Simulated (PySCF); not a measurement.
NICS in isomers of [C7H8P]-.

NICS = −σ at a ghost point: NICS(0) at the centroid of the ring atoms, NICS(1) 1 Å to either side along the normal of their mean plane, zz for the tensor component along that normal. Level: GIAO PBE0/pcSseg-1 (PySCF, non-relativistic, gas phase) on the GFN2-xTB geometries, one conformer each. Atom numbers follow the mapped SMILES.

Problem. Order these rings by mean NICS(1)zz, lowest (most negative) first (ppm).
A. ring C3–C4–C5–C6–C7–C8 in `[PH-:1][CH2:2][c:3]1[cH:4][cH:5][cH:6][cH:7][cH:8]1` (charge -1)
B. ring C2–C3–C4–C5–C6–C8 in `[CH3:1][c:2]1[cH:3][cH:4][cH:5][c:6]([PH-:7])[cH:8]1` (charge -1)
C. ring C3–C4–P5–C6–C7 in `[CH2:1]=[CH:2][c:3]1[cH:4][p-:5][cH:6][c:7]1[CH3:8]` (charge -1)
D. ring C3–C4–C5–C6–P8 in `[CH2:1]=[CH:2][c:3]1[cH:4][cH:5][c:6]([CH3:7])[p-:8]1` (charge -1)

Solution. C (-24.6), D (-22.9), A (-18.1), B (-11.2).

```json
{"SMILES": "C=Cc1c[p-]cc1C", "ring": "5-membered ring with P; formal bonds all aromatic", "NICS(0)": "-10.2", "NICS(1)": "-10.1", "NICS(1)zz": "-24.6", "HOMA": "0.83", "rms pucker (Å)": "0.00", "ring atoms with four or more neighbours": "0"}
{"SMILES": "C=Cc1ccc(C)[p-]1", "ring": "5-membered ring with P; formal bonds all aromatic", "NICS(0)": "-9.8", "NICS(1)": "-9.3", "NICS(1)zz": "-22.9", "HOMA": "0.81", "rms pucker (Å)": "0.00", "ring atoms with four or more neighbours": "0"}
{"SMILES": "[PH-]Cc1ccccc1", "ring": "6-membered carbocycle; formal bonds all aromatic", "NICS(0)": "-4.8", "NICS(1)": "-7.6", "NICS(1)zz": "-18.1", "HOMA": "0.99", "rms pucker (Å)": "0.00", "ring atoms with four or more neighbours": "0"}
{"SMILES": "Cc1cccc([PH-])c1", "ring": "6-membered carbocycle; formal bonds all aromatic", "NICS(0)": "-2.3", "NICS(1)": "-5.5", "NICS(1)zz": "-11.2", "HOMA": "0.95", "rms pucker (Å)": "0.00", "ring atoms with four or more neighbours": "0"}
```

NICS(0) gives the same order. The isotropic NICS(1) gives the same order. Over the 4 rings with a HOMA value its correlation coefficient with NICS(1)zz is 0.75. HOMA uses Krygowski's 1993 parameters. NICS(1) and NICS(1)zz are means over the two faces.

Time and hardware: 4 timed runs behind this (PBE0/pcSseg-1 NMR shielding; inputs of 16 atoms) took 24 to 82 s of wall time each, on one thread of Arm Neoverse V2 (where recorded). Some machines were shared, so the times are rough.
